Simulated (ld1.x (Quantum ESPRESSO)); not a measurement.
Logarithmic derivatives: Fe, ultrasoft

iron, ultrasoft, made with ld1.x (Quantum ESPRESSO) 7.5 (PBE, scalar-relativistic). Core [Ar], reference 3d6 4s2 4p0. Waves: 4s (bound): rcut 2.00, rcutus 2.70 bohr; 4s channel at 0.7 Ry: rcut 2.00, rcutus 2.70 bohr; 4p (bound, empty): rcut 2.60, rcutus 2.75 bohr; 4p channel at 0.85 Ry: rcut 2.60, rcutus 2.75 bohr; 3d (bound): rcut 0.65, rcutus 0.90 bohr; 3d channel at 1.1 Ry: rcut 0.65, rcutus 0.90 bohr; 4f channel at 0.5 Ry: rcut 1.85, rcutus 2.55 bohr; 4f channel at 0.9 Ry: rcut 1.85, rcutus 2.55 bohr. Local part: all-electron potential smoothed inside 0.75 bohr (lloc = -1). Core correction: none. Augmentation charge: PSQ, radius 0.75 bohr.

The phase is arctan(r·u′/u) with u = r·R(r), unwrapped; energies in Ry, scanned from -3 to 5 Ry. A pole is an energy at which the radial function vanishes at the test radius. The pseudo phase is shifted by a multiple of π to meet the all-electron one at the reference energy, and phase errors are pseudo minus all-electron; the curves can meet again beyond the range given. Levels narrower than the energy grid can be missing from the lists of poles.

Task: For each channel, where are the poles, and over which energies does the pseudopotential scatter like the atom?

Result:

```tsv
channel	radius (bohr)	reference energy (Ry)	poles, all-electron	poles, pseudo	unbroken range about the reference energy with phases within 0.05 rad	phase error 1 Ry above the reference energy (rad)
s	3.00	-0.39	0.67	0.67, 4.60	below 2.7	+0.000
p	3.00	-0.10	1.50	1.50	below 3.5	-0.000
d	3.00	-0.55	-0.49, 2.99	-0.49, 2.99	the whole range	+0.000
f	3.00	0.50	3.68	3.48	below 3.9	-0.002
```

Note: ghost state, extra bound levels that the all-electron valence spectrum of the same l lacks: p at -171.6 eV (s, f not tested). A true bound ghost makes a file unfit for plane-wave use. Its overlap operator is not positive definite in a basis up to 400 Ry (lowest eigenvalue s -0.58, f -17.64), so the file is unfit for use: the generalised eigenproblem breaks down once the basis is large enough, and its test numbers describe a broken file.

Phases in the d channel:

| E (Ry) | all-electron | pseudo |
| --- | --- | --- |
| -3.00 | 1.382 | 1.382 |
| -2.52 | 1.366 | 1.366 |
| -2.04 | 1.343 | 1.343 |
| -1.56 | 1.310 | 1.310 |
| -1.08 | 1.247 | 1.247 |
| -0.60 | 0.007 | 0.007 |
| -0.12 | -1.879 | -1.879 |
| 0.36 | -2.071 | -2.071 |
| 0.84 | -2.558 | -2.558 |
| 1.32 | -3.828 | -3.828 |
| 1.80 | -4.400 | -4.400 |
| 2.28 | -4.585 | -4.585 |
| 2.76 | -4.679 | -4.679 |
| 3.24 | -4.745 | -4.745 |
| 3.72 | -4.806 | -4.806 |
| 4.20 | -4.878 | -4.878 |
| 4.68 | -4.997 | -4.998 |

Cost: the run behind this took 1.5 s (wall time) on one thread (processor not recorded).
